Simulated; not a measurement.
Reactions of `O=C=[N][GeH]([F])[Cl]`.

Isolated molecules relaxed with PBE0-D4/def2-TZVP; ΔE leaves out vibrations. CCSD(T)/CBS is the MP2 limit (def2-TZVPP, def2-QZVPP) plus CCSD(T) − MP2 in def2-TZVPP, frozen cores. This one scheme is used for every species. DFT in def2-TZVPP. def2 core potentials past Kr. For Br, Ga, Ge, I, In outer-core shells are correlated without core-valence functions, which leaves a few kJ/mol of doubt a bond. Scalar relativity is left out up to krypton. Each species was taken in one conformer, which may not be the lowest. Close contacts that the SMILES don't draw, and that count in the energies: Cl···Al 2.55 Å in `C[O][AlH][CH2]Cl`.

```csv
reaction,PBE-D4 (kJ/mol),MP2/CBS(def2) (kJ/mol),ωB97M-V (kJ/mol),PBE0-D4 (kJ/mol)
`O=C=[N][GeH]([F])[Cl]` + `[Cl][InH][I]` → `[F][GeH]([Cl])[I]` + `O=C=[N][InH][Cl]`,44,51,50,50
`O=C=[N][GeH]([F])[Cl]` + `C=[N][GaH][CH3]` → `C=[N][GeH]([F])[Cl]` + `[CH3][GaH][N]=C=O`,-31,-38,-37,-35
`O=C=[N][GeH]([F])[Cl]` + `F[SiH2][GeH3]` → `F[SiH2][GeH]([F])[Cl]` + `O=C=[N][GeH3]`,14,17,16,16
`O=C=[N][GeH]([F])[Cl]` + `C[O][AlH][CH2]Cl` → `O=C=[N][GeH]([Cl])[Cl]` + `C[O][AlH][CH2]F`,38,50,41,38
`O=C=[N][GeH]([F])[Cl]` + `[SiH3]N[SiH3]` → `[F][GeH]([Cl])[N]([SiH3])[SiH3]` + `N=C=O`,10,11,13,13
`O=C=[N][GeH]([F])[Cl]` + `C[CH2][GaH][Cl]` → `C[CH2][GeH]([F])[Cl]` + `O=C=[N][GaH][Cl]`,-46,-50,-48,-48
`O=C=[N][GeH]([F])[Cl]` + `Cl[SiH2][GeH3]` → `[F][GeH]([Cl])[GeH3]` + `O=C=N[SiH2]Cl`,-61,-65,-65,-61
`O=C=[N][GeH]([F])[Cl]` + SiH₄ → `[F][GeH2][Cl]` + `O=C=N[SiH3]`,-33,-36,-35,-35
`O=C=[N][GeH]([F])[Cl]` + `[Cl][GeH]([Cl])[Br]` → `[F][GeH]([Cl])[Br]` + `O=C=[N][GeH]([Cl])[Cl]`,1,2,2,1
```

Question: Give the CCSD(T)/CBS values in the same order. (An estimate is asked.)

Answer: Computed: 51, -37, 17, 46, 10, -49, -61, -33, 2 kJ/mol.

Largest T1 diagnostic: 0.018, for `N=C=O`.

Wall times of runs on species here (4 to 13 atoms): PBE-D4/def2-TZVPP single point (27 runs), 0.6 to 21 s each on 2 to 4 threads, plus one NVIDIA H100 GPU for one of the runs; PBE0-D4/def2-TZVP vibrational analysis (22 runs), 9 s to 5.3 min each on 2 to 4 threads, plus one NVIDIA H100 GPU for one of the runs. They ran on various AMD EPYC, Arm Neoverse and Intel Xeon processors (where recorded). Some hosts and some GPUs were shared with other jobs. The program was a development build.
